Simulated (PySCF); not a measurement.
These 3 structures share the formula C8H11F3. The calculation used PySCF 2.14.0, PBE0-D3(BJ)/def2-SVP geometry optimisation, gas phase. One conformer each; no zero-point energy, no entropy. No frequencies were run at this level. Point groups hold within 0.08 Å.

Problem. Rank from lowest to highest electronic energy at this level (kcal/mol).
A. `[CH2:1]=[CH:2][C@H:3]([CH2:4][C:5]([F:6])([F:7])[F:8])[C:9](=[CH2:10])[CH3:11]` with C1–C2–C3–C4 -123°, C2–C3–C4–C5 68°, C2–C3–C9–C10 107°
B. `[CH2:1]=[CH:2][C:3]([F:4])([F:5])[CH2:6]/[CH:7]=[C:8](/[CH3:9])[CH2:10][F:11]` with C1–C2–C3–F4 121°, C2–C3–C6–C7 65°, C3–C6–C7–C8 -100°, C7–C8–C10–F11 6°
C. `[CH3:1][CH2:2][C@:3]12[CH2:4][C@:5]([C:6]([F:7])([F:8])[F:9])([CH2:10]1)[CH2:11]2` with C1–C2–C3–C4 60°

Solution. A (0.0), C (7.6), B (13.1).

| SMILES | E (Eh) | E rel (kcal/mol) | dipole (D) | point group | A, B, C (MHz) |
| --- | --- | --- | --- | --- | --- |
| C=C[C@H](CC(F)(F)F)C(=C)C | -609.88690 | 0.0 | 2.12 | C1 | 1658, 701.6, 581.4 |
| CC[C@]12C[C@](C(F)(F)F)(C1)C2 | -609.87480 | 7.6 | 2.78 | – | 2617, 615.3, 602.3 |
| C=CC(F)(F)C/C=C(/C)CF | -609.86601 | 13.1 | 3.63 | C1 | 1554, 700.8, 662.9 |

Problem. As an exercise, what shares would exp(−E/RT) give at 1000 K from these electronic energies alone (no entropy, no degeneracies)?

Solution. RT = 1.987 kcal/mol: C=C[C@H](CC(F)(F)F)C(=C)C 97.7 %, CC[C@]12C[C@](C(F)(F)F)(C1)C2 2.1 %, C=CC(F)(F)C/C=C(/C)CF 0.1 %.

Timing: 3 timed runs behind this (PBE0-D3(BJ)/def2-SVP geometry optimisation; inputs of 22 atoms) needed 3.4 to 7.8 min of wall time each, on 1 to 2 threads of Arm Neoverse N1 or Intel Xeon Platinum 8581C (where recorded). Some hosts were shared with other jobs, which can slow a run.
